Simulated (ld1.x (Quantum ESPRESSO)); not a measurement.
Building the TM potential for mercury (LDA (PZ), fully relativistic).

Hg (Z = 80), norm-conserving Troullier–Martins (Kleinman–Bylander form), made with ld1.x (Quantum ESPRESSO) 7.5 (LDA (PZ), fully relativistic). Core [Kr] 4d10, reference 4f14 5s2 5p6 5d10 6s1.75 6p0 (charge +0.25). Waves: 5s (bound): rc 0.90 bohr; 5d (bound): rc 1.40 bohr; 4f (bound): rc 0.70 bohr; 5p (bound): rc 1.65 bohr. Local part: the p channel. Core correction: none.

Open shells are filled in proportion to 2j + 1 (rel_dist='average').

Occupied shells without a wave of their own: 6s. They enter only through the test configuration that unscreens the potential.

All-electron outer shells of the reference configuration (LDA (PZ), scalar-relativistic, ld1.x):

```json
{"shell": "4p", "level (eV)": "-578.32", "outermost node (bohr)": "0.22", "outermost maximum (bohr)": "0.39"}
{"shell": "4d", "level (eV)": "-350.86", "outermost node (bohr)": "0.20", "outermost maximum (bohr)": "0.40"}
{"shell": "5s", "level (eV)": "-120.73", "outermost node (bohr)": "0.47", "outermost maximum (bohr)": "0.82"}
{"shell": "4f", "level (eV)": "-98.50", "outermost node (bohr)": "–", "outermost maximum (bohr)": "0.37"}
{"shell": "5p", "level (eV)": "-68.94", "outermost node (bohr)": "0.51", "outermost maximum (bohr)": "0.92"}
{"shell": "5d", "level (eV)": "-12.22", "outermost node (bohr)": "0.55", "outermost maximum (bohr)": "1.17"}
{"shell": "6s", "level (eV)": "-9.05", "outermost node (bohr)": "1.08", "outermost maximum (bohr)": "2.18"}
{"shell": "6p", "level (eV)": "-2.69", "outermost node (bohr)": "1.27", "outermost maximum (bohr)": "3.10"}
```

**Question.** Is a potential produced?

**Answer.** No. ld1.x (Quantum ESPRESSO) 7.5 stopped with "run_pseudo: Errors in PS-KS equation": the pseudo-atom solver did not find the valence states with the expected number of nodes, which is the usual sign of a ghost state. Before that it printed "Warning: n=2, l=0 expected 1 nodes, found 2".

The run behind this lasted 0.93 s of wall time on one thread (processor not recorded).
